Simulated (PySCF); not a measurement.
The aim was a calculation of C4H11BrSi (SMILES CC[SiH](Br)CC), singlet, geometry from GFN2-xTB with CASSCF(10,9)/STO-3G (PySCF).

Input for PySCF:
```python
from pyscf import gto, scf, mcscf
import numpy

mol = gto.Mole()
mol.atom = '''
    Si    0.00127708    0.80699004    0.16572098
    Br   -0.06966325   -1.42268922    0.28855105
    C    -1.44606285    1.35968608   -0.92965748
    C    -2.80030508    0.93183898   -0.37558141
    C     1.68678977    1.28004456   -0.56597989
    C     2.85501675    0.78807274    0.28091734
    H    -0.14867933    1.24381147    1.55315995
    H    -1.42729803    2.44591259   -1.03281099
    H    -1.32921042    0.95097548   -1.93628069
    H    -2.96487118    1.35704134    0.61256206
    H    -2.85953019   -0.15163924   -0.29302448
    H    -3.60630793    1.26494690   -1.02679050
    H     1.74662100    2.36522710   -0.66436620
    H     1.78315463    0.87185478   -1.57498140
    H     2.83937207   -0.29651336    0.36853331
    H     2.81009420    1.21023359    1.28294964
    H     3.80435814    1.07655734   -0.16652240
'''
mol.basis = 'sto-3g'
mol.verbose = 3
mol.build()

mf = scf.RHF(mol)
mf.kernel()
mc = mcscf.CASSCF(mf, 9, 11)
mc.fix_spin_(ss=0.0)
mc.kernel()
occ = numpy.linalg.eigvalsh(mc.fcisolver.make_rdm1(mc.ci, mc.ncas, mc.nelecas))[::-1]
ss = mc.fcisolver.spin_square(mc.ci, mc.ncas, mc.nelecas)[0]
print('natural occupations', occ.round(4), ' <S^2>', round(ss, 4))
```

Output, abridged:

```
converged SCF energy = -2986.39988651576
Traceback (most recent call last):
  File "input.py", line 32, in <module>
  File "site-packages/pyscf/mcscf/mc1step.py", line 870, in kernel
  File "site-packages/pyscf/mcscf/casci.py", line 875, in check_sanity
  File "site-packages/pyscf/mcscf/casci.py", line 825, in ncore
AssertionError
```

**Question.** Diagnose this run.

**Answer.** The active electrons leave an odd number for the core. The run stops with an error: `AssertionError`. Mend: 10 active electrons.
```diff
 mf.kernel()
-mc = mcscf.CASSCF(mf, 9, 11)
+mc = mcscf.CASSCF(mf, 9, 10)
 mc.fix_spin_(ss=0.0)
```
The mended run converges to -2986.45919 Eh.
